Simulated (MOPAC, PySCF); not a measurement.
C6H18Cr, neutral singlet in the gas phase. The multiplicity was assumed; other spin states weren't computed.

Z-matrix (Å, degrees):
```
Cr
C 1 2.0197
H 2 1.1043 1 119.17
H 2 1.1097 3 110.49 1 -121.91
H 2 1.1108 3 110.06 4 -120.73
C 1 2.0197 2 95.35 3 79.09
H 6 1.1043 1 119.17 2 175.02
H 6 1.1097 7 110.49 1 -121.89
H 6 1.1108 7 110.06 8 -120.73
C 1 2.0198 2 95.33 3 174.97
H 10 1.1043 1 119.16 2 79.10
H 10 1.1097 11 110.49 1 -121.90
H 10 1.1108 11 110.06 12 -120.73
C 1 2.1017 2 123.22 3 -106.83
H 14 1.1030 1 118.23 2 102.40
H 14 1.1069 15 110.02 1 -127.19
H 14 1.1108 15 109.91 16 -121.18
C 1 2.1018 2 141.04 3 2.82
H 18 1.1030 1 118.24 2 -86.96
H 18 1.1069 19 110.02 15 -157.26
H 18 1.1108 19 109.91 20 -121.18
C 1 2.1018 2 77.22 3 -43.81
H 22 1.1030 1 118.22 2 -169.54
H 22 1.1069 23 110.01 15 -95.13
H 22 1.1108 23 109.92 24 -121.18
```
Charge 0, spin multiplicity 1.

All levels are single points at this geometry (PBE-D3(BJ)/def2-SVP); Pople sets use spherical d functions. Orbital energies aren't observables, and empty levels follow the basis.

```csv
level,HOMO (eV),LUMO (eV),gap (eV),dipole (D),"vertical IE, Delta-SCF (eV)"
B3LYP-D3(BJ)/def2-TZVP in PySCF,-6.75,-2.71,4.04,0.40,–
PBE-D3(BJ)/def2-TZVP in PySCF,-5.88,-3.77,2.11,0.76,8.28
TPSSh-D3(BJ)/def2-TZVP in PySCF,-6.32,-3.11,3.21,0.50,8.31
B3LYP/6-31G* (LANL2DZ on Cr) in PySCF,-6.52,-2.52,4.00,0.25,–
PBE/6-31G* (LANL2DZ on Cr) in PySCF,-5.64,-3.56,2.09,0.64,8.12
HF/6-31G* (LANL2DZ on Cr) in PySCF,-8.94,1.32,10.26,1.73,–
PM6 in MOPAC,-8.45,0.47,8.92,0.65,–
PM7 in MOPAC,-8.76,1.20,9.95,0.80,–
```
